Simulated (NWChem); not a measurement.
```
           SMILES   formula  geometry optimised at
-  --------------  --------  ---------------------
A   [Ca]([F])[Cl]     CaClF          PBE0/def2-SVP
B    FC1=COC1(F)F    C3HF3O    PBE-D3(BJ)/def2-SVP
C    [SiH2](Cl)NC  CH6ClNSi          PBE0/def2-SVP
D  O(C)B(O)[SiH3]  CH7BO2Si          PBE0/def2-SVP
```

Problem. Rank by dipole moment, lowest first, as NWChem gives it at Hartree-Fock/def2-SVP. Flexible species stand in one conformer each, which need not be the lowest.

Solution. D (1.47 D), C (2.32 D), B (2.57 D), A (3.89 D)
